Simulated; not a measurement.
Reactions of GaH5SeSi, SMILES `[SiH3][Se][GaH2]`.

Program: an electronic-structure code. Geometries: PBE0-D4/def2-TZVP. ΔE: electronic, gas phase. CCSD(T)/CBS adds triple-zeta CCSD(T) − MP2 to the extrapolated MP2 energy (def2 sets, frozen cores). This one scheme is used for every species. Double bonds are as drawn, so ΔE can hold a change between cis and trans. For Ga, Ge, Se outer-core shells are correlated without core-valence functions, which leaves a few kJ/mol of doubt a bond. Scalar relativity is left out up to krypton. One conformer a species, not always the lowest. Close contacts that the SMILES don't draw, and that count in the energies: Ga···F 2.25 Å in `[F][GeH2][CH2][GaH2]`; Ga···O 2.18 Å in `O=C(O)[Se][GaH2]`.

Order these by ΔE at CCSD(T)/CBS, lowest first. (An estimate is asked.)
A. `[SiH3][Se][GaH2]` + `O[SiH3]` → `O[SiH2][Se][SiH3]` + `[GaH3]`
B. `[SiH3][Se][GaH2]` + `B/C=C/O[SiH3]` → `B/C=C\O[SiH2][GaH2]` + `[SiH3][SeH]`
C. `[SiH3][Se][GaH2]` + `FC(F)C[SiH3]` → `[SiH3]C[Se][SiH3]` + `F[CH](F)[GaH2]`
D. `[SiH3][Se][GaH2]` + `O=CO` → `O=C(O)[Se][GaH2]` + SiH₄
E. `[SiH3][Se][GaH2]` + `[CH3][GeH2][F]` → `[F][GeH2][CH2][GaH2]` + `[SiH3][SeH]`
F. `[SiH3][Se][GaH2]` + `C#C` → `C#[C][GaH2]` + `[SiH3][SeH]`
G. `[SiH3][Se][GaH2]` + `OCF` → `FCO[SiH3]` + `[GaH2][SeH]`

G (-15.3 kJ/mol), A (+50.0 kJ/mol), F (+80.8 kJ/mol), D (+89.8 kJ/mol), E (+98.4 kJ/mol), B (+130.3 kJ/mol), C (+194.1 kJ/mol).

Largest T1 diagnostic: 0.016, for `O=CO`.

Wall-clock times of runs on species here: PBE0-D4/def2-TZVP vibrational analysis (17 runs), 6 s to 3 min each. They ran on 2 to 4 threads of various AMD EPYC, Arm Neoverse and Intel Xeon processors (where recorded), plus one NVIDIA H100 GPU for one of the runs. Some shared hosts and GPUs; development build.
